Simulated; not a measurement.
Reactions of CH$_{9}$NSi$_{3}$, SMILES `N[SiH]1C[SiH]1[SiH3]`.

Gas-phase electronic energies from the program, PBE0-D4/def2-TZVP geometries. CCSD(T)/CBS is the MP2 limit (def2-TZVPP, def2-QZVPP) plus CCSD(T) − MP2 in def2-TZVPP, frozen cores. This one scheme is used for every species, atoms too. Functionals use def2-TZVPP. B3LYP here is the variant with VWN-RPA as its local correlation; programs differ in this. Open shells (•) are unrestricted, without spin–orbit coupling. Spin–orbit coupling would lower the free atoms: a little for C, Si. Elements past krypton have def2 core potentials. For Ge, Te outer-core shells are correlated without core-valence functions, so the limit isn't a true one: a few kJ/mol of doubt a bond, and 10 to 20 or more in all where bonds break to atoms. Scalar relativity is left out up to krypton. Each species was taken in one conformer, which may not be the lowest.

```
                                                                                   reaction  CCSD(T)/CBS(def2) (kJ/mol)
                          `N[Si@@H]1C[Si@H]1[SiH3]` + CH₄ → `C[Si@H]1C[Si@@H]1[SiH3]` + NH₃                          94
                       `N[Si@@H]1C[Si@H]1[SiH3]` + H₂Te → `[SiH3][TeH]` + `N[SiH]1C[SiH2]1`                         -45
                                         `N[Si@@H]1C[Si@H]1[SiH3]` → C• + 9 H• + N• + 3 Si•                        4570
   `N[Si@@H]1C[Si@H]1[SiH3]` + `[OH][GeH2][OH]` → `[OH][GeH2][O][SiH3]` + `N[SiH]1C[SiH2]1`                           ?
                                       `N[Si@@H]1C[Si@H]1[SiH3]` → `[SiH3]C1[SiH2]N[SiH2]1`                        -171
                                        `N[Si@@H]1C[Si@H]1[SiH3]` → `[SiH3][SiH]1NC[SiH2]1`                          21
                                   `N[Si@@H]1C[Si@H]1[SiH3]` → `N[SiH]1C[SiH2]1` + `[SiH2]`                         251
                                      `N[Si@@H]1C[Si@H]1[SiH3]` → `[SiH3]/N=C\[SiH2][SiH3]`                           ?
`N[Si@@H]1C[Si@H]1[SiH3]` + `[SiH3]N[SiH2]Cl` → `N[SiH]1C[SiH2]1` + `[SiH3][SiH2]N[SiH2]Cl`                          17
                                  `N[Si@@H]1C[Si@H]1[SiH3]` + H₂ → `N[SiH]1C[SiH2]1` + SiH₄                           ?
```

Q: Fill in the missing values. (An estimate is asked.)

A: the program gave: `N[Si@@H]1C[Si@H]1[SiH3]` + `[OH][GeH2][OH]` → `[OH][GeH2][O][SiH3]` + `N[SiH]1C[SiH2]1`: -89.5 kJ/mol; `N[Si@@H]1C[Si@H]1[SiH3]` → `[SiH3]/N=C\[SiH2][SiH3]`: +72.5 kJ/mol; `N[Si@@H]1C[Si@H]1[SiH3]` + H₂ → `N[SiH]1C[SiH2]1` + SiH₄: -5.0 kJ/mol.

Largest T1 diagnostic: 0.014, for `[SiH3]/N=C\[SiH2][SiH3]`.

Wall-clock times of runs on species here (2 to 15 atoms): PBE0-D4/def2-TZVPP single point (17 runs), 0.05 to 8 s each on 2 to 4 threads, plus one NVIDIA H100 GPU for one of the runs; PBE0-D4/def2-TZVP relaxation (17 runs), 0.15 to 84 s each on 2 to 4 threads, plus one NVIDIA H100 GPU for one of the runs; PBE0-D4/def2-TZVP vibrational analysis (12 runs), 0.15 s to 6.3 min each on 2 to 4 threads; CCSD(T)/def2-TZVPP single point (17 runs), 0.1 s to 16 min each on 2 to 4 threads, plus one NVIDIA H100 GPU for one of the runs. They ran on various AMD EPYC, Arm Neoverse and Intel Xeon processors (where recorded). Some hosts and some GPUs were shared, so the times are rough. The program was a development build.
